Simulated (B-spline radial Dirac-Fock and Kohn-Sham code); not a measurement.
Ionisation of each subshell: Mt

System: the Mt atom, configuration 1s2 2s2 2p6 3s2 3p6 3d10 4s2 4p6 4d10 4f14 5s2 5p6 5d10 5f14 6s2 6p6 6d7 7s1 7p1 (not the ground configuration); nuclear rms radius 6.0196 fm (A = 277).

Input file task.json (cfg lists n, l and occupation; rrms is the nuclear radius in fm):

```json
{"items": [{
  "Z": 109,
  "q": 0,
  "cfg": [[1, 0, 2], [2, 0, 2], [2, 1, 6], [3, 0, 2], [3, 1, 6], [3, 2, 10], [4, 0, 2], [4, 1, 6], [4, 2, 10], [4, 3, 14], [5, 0, 2], [5, 1, 6], [5, 2, 10], [5, 3, 14], [6, 0, 2], [6, 1, 6], [6, 2, 7], [7, 0, 1], [7, 1, 1]],
  "A": 277,
  "rrms": 6.0196,
  "do": ["binding"]
}]}
```

Launch: `python xray_run.py task.json out`

Calculated with an atomic code on a B-spline grid, using Dirac-Fock energy differences between relaxed states, corrected for Breit and QED terms. The model has no electron correlation. Energies are counted from the vacuum level. Subshells whose hole state is unreliable or did not converge are left out.

All terms are in eV, carry their sign (relaxation lowers the binding energy) and add up to the binding energy; ⟨r⟩ is the mean radius of the orbital in the initial state.

```csv
subshell,−ε (Koopmans),relaxation,Breit,QED,binding energy,⟨r⟩ (bohr)
1s,178808.5,-128.54,-888.28,-477.05,177314.7,0.010
2s,36073.0,-77.42,-122.20,-89.14,35784.3,0.042
2p1/2,35023.2,-85.13,-203.95,-15.74,34718.3,0.033
2p3/2,25720.7,-73.99,-90.45,-13.22,25543.1,0.046
3s,9691.7,-46.27,-26.13,-20.31,9599.0,0.112
3p1/2,9197.1,-48.51,-43.55,-4.33,9100.7,0.104
3p3/2,6945.9,-42.43,-18.08,-3.90,6881.5,0.127
3d3/2,6187.8,-46.95,-17.62,1.16,6124.4,0.108
3d5/2,5792.1,-45.18,-11.74,0.29,5735.5,0.115
4s,2775.7,-24.82,-6.67,-5.71,2738.5,0.241
4p1/2,2537.4,-25.26,-11.22,-1.08,2499.8,0.237
4p3/2,1897.2,-22.03,-3.90,-1.02,1870.2,0.278
4d3/2,1527.6,-22.73,-3.38,0.36,1501.9,0.270
4d5/2,1420.7,-21.88,-1.86,0.13,1397.1,0.281
4f5/2,935.4,-23.47,-0.56,0.41,911.8,0.261
4f7/2,904.7,-23.02,0.13,0.30,882.1,0.266
5s,718.0,-12.53,-1.69,-1.62,702.1,0.482
5p1/2,612.1,-12.24,-2.83,-0.26,596.7,0.492
5p3/2,435.0,-10.33,-0.76,-0.25,423.7,0.574
5d5/2,252.8,-9.20,-0.16,0.06,243.5,0.639
5f5/2,68.20,-7.61,0.15,0.09,60.83,0.765
5f7/2,63.04,-7.37,0.27,0.07,56.00,0.784
6p1/2,92.89,-4.40,-0.52,-0.05,87.93,1.091
6p3/2,56.83,-3.17,-0.07,-0.03,53.56,1.332
6d,12.54,-1.82,0.01,0.02,10.75,1.975
7s,12.87,-0.76,-0.03,-0.05,12.03,2.699
7p,4.20,-0.09,-0.01,0.00,4.10,5.095
```

For the deepest level, K (1s), the Breit terms make up -0.501 % of the binding energy, QED -0.269 % and orbital relaxation -0.072 %.

Spin-orbit splittings: 2p 9175.3 eV, 3p 2219.2 eV, 3d 388.9 eV, 4p 629.6 eV, 4d 104.8 eV, 4f 29.69 eV, 5p 173.1 eV.
